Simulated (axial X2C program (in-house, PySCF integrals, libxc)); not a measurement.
## NhBr with a deliberately poor setting

Computed with an in-house all-electron X2C program for linear molecules (integrals from PySCF).

Input:
```json
{"zs": [113, 35], "q": 0, "bas": ["dyall-v2z", "dyall-v2z"], "levels": ["PBE0", "HF", "PW91", "BP86"], "cc": false, "r0": 2.5, "npts": 10, "nst": 2, "ntry": 6, "opt": {"ecut": 0.5}}
```
```bash
python so2c_b.py task.json out
```

Keys: zs atomic numbers; q charge; bas basis sets; levels methods; cc coupled cluster on or off; r0 starting distance in Å; npts points on the curve; nst determinants followed; ntry starts of the search; ecut virtual cutoff in hartree. HF also brings MP2.

One numerical setting was spoiled on purpose. Which, and what came out?

Virtual space cut too low. States: spin-free M_S = 0, Λ = 0; 2c Ω = 0. The apparent results, which are not to be taken for properties of NhBr:

```
Hamiltonian  level  points converged  Re (Å)  ωe (cm⁻¹)  De (eV)  curve-fit residual (μEh)
  spin-free   PBE0          10 of 10   2.762        176     3.94                       1.9
  spin-free     HF          10 of 10   2.829        162     2.82                     0.049
  spin-free    MP2          10 of 10   2.789        174     2.82                       0.2
  spin-free   PW91          10 of 10   2.775        173     4.11                       2.6
  spin-free   BP86          10 of 10   2.778        172     4.02                       2.8
         2c   PBE0          10 of 10   2.694        180     2.14                       1.8
         2c     HF          10 of 10   2.713        176     0.66                     0.077
         2c    MP2          10 of 10   2.695        179     1.52                       2.2
         2c   PW91          10 of 10   2.728        172     2.45                       2.4
         2c   BP86          10 of 10   2.733        171     2.39                       2.6
```

Timing: 11 timed runs behind this (inputs of 2 atoms) took 4.4 to 72 s of wall time each (median 5.3 s), on one thread of Arm Neoverse N1. The hosts were shared with other jobs.
